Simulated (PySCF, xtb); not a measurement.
C₃H₉As, SMILES C[As](C)C (connectivity only; charge and spin as stated), charge +1, multiplicity 2.

Harmonic wavenumbers (cm⁻¹) from GFN2-xTB in xtb 6.7.1 at its own minimum, in rising order: 66, 115, 115, 173, 173, 188, 549, 568, 568, 729, 729, 745, 844, 847, 847, 1249, 1249, 1274, 1338, 1355, 1355, 1387, 1387, 1398, 2929, 2930, 2934, 2991, 2992, 2995, 2996, 3000, 3000.

**Question.** What does PBE0-D3(BJ)/def2-SVP (PySCF) give at its own minimum? (The exact figures need the calculation; the answer reports its results.)

**Answer.** 117, 130, 130, 176, 192, 192, 590, 649, 649, 779, 779, 793, 918, 929, 929, 1268, 1268, 1295, 1387, 1405, 1405, 1411, 1411, 1430, 3057, 3057, 3060, 3180, 3180, 3182, 3211, 3212, 3212. Paired by order, the mean absolute difference is 78 cm⁻¹ and the zero-point energies are 65.8 and 69.5 kcal/mol.
